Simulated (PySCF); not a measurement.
**RaO: from constants to spectrum**

RHF-CCSD(T) constants of RaO, ¹Σ⁺ (singlet), closed shell (PySCF, spin-free X2C with a Gaussian nucleus, basis sets Ra cc-pVTZ-X2C, O cc-pVTZ-DK; masses 226.0254 and 15.9949 u):

```
ωe           : 605.2 cm⁻¹
ωexe         : 3.84 cm⁻¹
Be           : 0.26257 cm⁻¹
αe           : 0.00156 cm⁻¹
De to Ra + O : 4.01 eV
```

(1) What force constant and bond length do these constants imply?

(2) Estimate the centrifugal constant D from the Kratzer relation and find the Dunham coefficient a1.

Correlated steps freeze 35 core orbitals. Spin–orbit coupling is left out, which matters for elements this heavy, above all for dissociation energies. Where the molecule has an RHF reference, its open-shell atoms are computed with UHF. The CCSD T1 diagnostic is raised, a sign that a single reference may not be enough here.

Answers

(1) Reduced mass μred = 14.938 u; k = 5.8918×10⁻⁷·μred·ωe² (u, cm⁻¹, mdyn/Å) = 3.22 mdyn/Å; Re = √(16.8576/(μred·Be)) (u, cm⁻¹, Å) = 2.073 Å.

(2) D = 4Be³/ωe² = 1.98e-07 cm⁻¹; a1 = −1 − αeωe/(6Be²) = -3.28.
